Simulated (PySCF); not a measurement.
C2Cl2O2Pt, triplet, at a GFN2-xTB geometry (such geometries of metal compounds can be far from the true shape) (the multiplicity is a formal guess) (core potentials on Pt); DF-HF/def2-SV(P) in PySCF.

PySCF was given this input:
```python
from pyscf import gto, scf

mol = gto.M(
    atom='''
Pt
Cl 1 2.437474
Cl 1 2.437474 2 113.984971
O  1 3.053330 3 91.071375 2 91.649720
C  4 1.133498 3 42.071763 1 -8.245518
O  1 3.053330 3 91.071375 5 173.463013
C  6 1.133499 3 42.071763 1 8.245518
''',
    basis='def2-sv(p)',
    ecp={'Pt': 'def2-sv(p)'},
    spin=2,
    verbose=5,
)

mf = scf.UHF(mol)
mf = mf.density_fit(auxbasis='def2-universal-jkfit')
mf.kernel()
```

What the program printed (banner, timings and long lists left out):

```
PySCF version 2.14.0

[INPUT] verbose = 5
[INPUT] max_memory = 4000
[INPUT] num. atoms = 7
[INPUT] num. electrons = 80
[INPUT] charge = 0
[INPUT] spin (= nelec alpha-beta = 2S) = 2
[INPUT] symmetry False subgroup None
[INPUT] Mole.unit = angstrom
[INPUT] Symbol           X                Y                Z      unit          X                Y                Z       unit  Magmom
[...]
[INPUT] ---------------- BASIS SET ----------------
[INPUT] l, kappa, [nprim/nctr], expnt,             c_1 c_2 ...
[INPUT] C
[...]
                                186.29004992      0.040638409211
                                42.251176346      0.18025593888
                                11.676557932      0.46315121755
                                3.5930506482      0.44087173314
[...]
                                2.0103545142      0.21117025112
                                0.54771004707     0.51328172114
[...]
[INPUT] O
[...]
                                340.87010191      -0.03989003923
                                77.363135167      -0.17853911985
                                21.47964494       -0.46427684959
                                6.6589433124      -0.44309745172
[...]
                                3.863550544       0.23094120765
                                1.0480920883      0.51375311064
[...]
[INPUT] Cl
[...]
                                1571.7365221      0.014754727977
                                357.12065523      0.066679112875
                                100.25185935      0.17228924084
                                30.812727554      0.158837861
[...]
                                5.7045760975      0.60841752753
                                2.3508376809      0.54352153355
[...]
                                72.102015515      -0.063563355471
                                22.532680262      -0.24016428276
                                7.8991765444      -0.47798866557
                                2.8767268321      -0.38515850005
[...]
[INPUT] Pt
[...]
                                13.89244          0.91402161377
[...]
                                7.2               -0.95441807252
                                1.5588402917      0.5714049032
                                0.7323040218      0.49508234268
[...]
                                2.1980241252      0.21158360681
                                0.93629991261     0.46533857641
                                0.3716002816      0.41129165525
[...]
nuclear repulsion = 485.543418687673
number of shells = 51
number of NR pGTOs = 218
number of NR cGTOs = 117
basis = def2-sv(p)
ecp = {'Pt': 'def2-sv(p)'}

******** <class 'pyscf.df.df_jk.DFUHF'> ********
method = DFUHF
initial guess = minao
damping factor = 0
level_shift factor = 0
DIIS = <class 'pyscf.scf.diis.CDIIS'>
diis_start_cycle = 1
diis_space = 8
diis_damp = 0
SCF conv_tol = 1e-09
SCF conv_tol_grad = None
SCF max_cycles = 50
direct_scf = False
number electrons alpha = 41  beta = 39
Set gradient conv threshold to 3.16228e-05
Density of valence part of ANO basis will be used as initial guess for Pt
******** <class 'pyscf.df.df.DF'> ********
auxbasis = def2-universal-jkfit
num shells = 221, num cGTOs = 787
size of aux basis 787
int3c2e [1/1], AO [0:51], nrow = 6903
E1 = -2714.146986417039  E2 = 977.6710818774212  Ecoul = 1068.6721585477167  Exc = -91.00107667029545
init E= -1250.93248585194
cond(S) = 1236.923809564348

  alpha mo_energy =
[-1.05131032e+02 -1.05131003e+02 -2.10175579e+01 -2.10175553e+01
 -1.16474146e+01 -1.16470364e+01 -1.08982394e+01 -1.08982191e+01
 -8.36928273e+00 -8.36928171e+00 -8.36743075e+00 -8.36742865e+00
 -8.36742245e+00 -8.36742139e+00 -5.06369230e+00 -3.21943494e+00
 -3.18825049e+00 -3.18340968e+00 -2.00849856e+00 -2.00144899e+00
 -1.39842871e+00 -1.39783105e+00 -1.25449158e+00 -1.06853886e+00
 -1.05928367e+00 -1.01776225e+00 -1.01674401e+00 -1.01145496e+00
 -9.43419170e-01 -8.31525216e-01 -8.30717349e-01 -8.17776989e-01
[...]
 -7.98572065e+00 -7.98571285e+00 -4.65345875e+00 -2.76827276e+00
 -2.76499921e+00 -2.74338266e+00 -1.57160324e+00 -1.57140774e+00
 -1.04665722e+00 -1.04167215e+00 -9.12436335e-01 -8.63497759e-01
 -8.15715568e-01 -7.30194471e-01 -7.22403314e-01 -7.12556958e-01
 -7.07342338e-01 -6.98811290e-01 -6.28059284e-01 -6.14565425e-01
 -5.97615052e-01 -5.74223577e-01 -5.55425376e-01 -4.48488780e-01
 -4.30951613e-01 -4.24452534e-01 -4.22027557e-01 -4.12139320e-01
 -3.70445248e-01  3.79931114e-02  4.20154187e-02  8.48546722e-02
  9.79755774e-02  1.08655517e-01  1.61536304e-01  1.64445304e-01
  1.72675714e-01  2.44120641e-01  4.44982058e-01  4.53894673e-01
  4.54293417e-01  4.69554561e-01  5.33178252e-01  5.60825559e-01
  5.81765116e-01  6.36745015e-01  6.77487854e-01  6.93914185e-01
  6.93924592e-01  7.20730591e-01  7.60413532e-01  8.10415281e-01
  8.59422204e-01  8.97583746e-01  9.00003641e-01  9.29469281e-01
  9.63307955e-01  1.01205071e+00  1.06292629e+00  1.07439989e+00
  1.08171094e+00  1.08285117e+00  1.08464696e+00  1.09840937e+00
  1.11539075e+00  1.11787849e+00  1.13652548e+00  1.16826585e+00
  1.18919018e+00  1.20629734e+00  1.26579629e+00  1.26830366e+00
  1.26982820e+00  1.28211059e+00  1.32369978e+00  1.33330717e+00
  1.36515149e+00  1.56815779e+00  1.58259751e+00  1.60628469e+00
  1.68776126e+00  1.72080411e+00  1.79667866e+00  1.81228035e+00
  1.82292435e+00  1.83602994e+00  1.91158694e+00  1.93899182e+00
  1.97228193e+00  1.98167500e+00  2.65481811e+00  2.83396210e+00
  2.90153749e+00  2.90155221e+00  2.90278894e+00  2.90343090e+00
  2.97861886e+00  3.48033077e+00  3.48738013e+00  3.49081670e+00
  3.49081890e+00  3.98644524e+00  3.98751649e+00  5.15639536e+01
  2.82846218e+02]
  beta  mo_energy =
[-1.04750325e+02 -1.04750296e+02 -2.07340991e+01 -2.07340939e+01
 -1.14642147e+01 -1.14641942e+01 -1.05102122e+01 -1.05102062e+01
 -7.98333794e+00 -7.98333004e+00 -7.98257954e+00 -7.98257330e+00
 -7.97906463e+00 -7.97905811e+00 -4.57865609e+00 -2.68407482e+00
 -2.65187301e+00 -2.63823929e+00 -1.56775346e+00 -1.56755099e+00
 -1.00875012e+00 -1.00265120e+00 -8.94796475e-01 -8.59805222e-01
 -7.99774015e-01 -7.17401061e-01 -7.13704170e-01 -7.04853909e-01
 -7.02045808e-01 -6.93125106e-01 -5.70296244e-01 -5.52548701e-01
 -5.47706971e-01 -4.65928966e-01 -4.46332402e-01 -4.14747734e-01
 -4.14302102e-01 -4.11109232e-01 -4.05080266e-01 -4.24514202e-02
 -3.87670863e-02  7.00561675e-02  8.96139830e-02  1.01947065e-01
  1.17836558e-01  1.18618915e-01  1.68061434e-01  1.74719030e-01
  1.79881165e-01  2.60121610e-01  4.59537443e-01  4.60186718e-01
  4.88169831e-01  5.00706931e-01  5.46414520e-01  5.64567897e-01
  5.88252370e-01  6.43671244e-01  6.89803052e-01  6.95277019e-01
  6.98926219e-01  7.21575713e-01  7.74812034e-01  8.19406369e-01
  8.79830285e-01  8.98816944e-01  9.32285328e-01  9.51132185e-01
  9.68783053e-01  1.01636230e+00  1.08318417e+00  1.08552525e+00
  1.09211625e+00  1.09876684e+00  1.10859533e+00  1.12706463e+00
  1.13672038e+00  1.13709552e+00  1.16708661e+00  1.18223318e+00
  1.20151732e+00  1.21508074e+00  1.27288376e+00  1.27402617e+00
  1.27807794e+00  1.29046030e+00  1.32702282e+00  1.34273884e+00
  1.36875543e+00  1.58844691e+00  1.60100145e+00  1.61348949e+00
  1.68964412e+00  1.72708013e+00  1.80041075e+00  1.81490875e+00
  1.82479692e+00  1.84085858e+00  1.91470102e+00  1.94573698e+00
  1.97182086e+00  1.98186234e+00  2.67554907e+00  2.84173262e+00
  2.90448676e+00  2.90449355e+00  2.90579026e+00  2.90639284e+00
  2.98238617e+00  3.48124868e+00  3.48847126e+00  3.49353042e+00
  3.49363121e+00  3.98812736e+00  3.98926148e+00  5.15686639e+01
  2.82846631e+02]
multiplicity <S^2> = 2.0257968  2S+1 = 3.0171489
E1 = -2752.4340963808895  E2 = 1004.4689090865809  Ecoul = 1097.0077020915546  Exc = -92.53879300497374
Extra cycle  E= -1262.42176860664  delta_E= -3.77e-11  |g|= 3.45e-06  |ddm|= 9.52e-06
converged SCF energy = -1262.42176860664  <S^2> = 2.0257968  2S+1 = 3.0171489
```
